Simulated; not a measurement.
Species: Cl IV. Configuration: [Ne] 3s2 3p2 (the NIST ground configuration).

Method: non-relativistic Kohn-Sham, Tao-Mo meta-GGA, spin-unpolarised, spherical densities, point nucleus; meta-GGA in the generalised Kohn-Sham scheme; computed with a radial shooting solver on a logarithmic mesh with Libxc functionals.

Energy parts (eV):
total: -12440.033
kinetic: 12428.116
electron-nucleus: -28995.150
Hartree: 4855.311
exchange-correlation: -728.310

Orbitals (lengths in bohr, moments of r in powers of bohr):
| orbital | occ. | eigenvalue (eV) | <r> | <r^4> | <1/r> |
|---|---|---|---|---|---|
| 1s | 2 | -2795.041 | 0.09127 | 0.0003226 | 16.57 |
| 2s | 2 | -298.0266 | 0.4438 | 0.09792 | 3.299 |
| 2p | 6 | -236.8417 | 0.4062 | 0.08926 | 3.203 |
| 3s | 2 | -58.9721 | 1.404 | 7.859 | 0.9774 |
| 3p | 2 | -45.0444 | 1.520 | 11.59 | 0.8854 |

The highest occupied level is 3p at -45.044 eV. Summed over all electrons, <r^2> = 11.56 bohr^2, which gives a Langevin (diamagnetic) susceptibility term of -9.16 x 10^-6 cm^3/mol.

The run behind this needed 0.06 s (wall time) on one thread (processor not recorded).
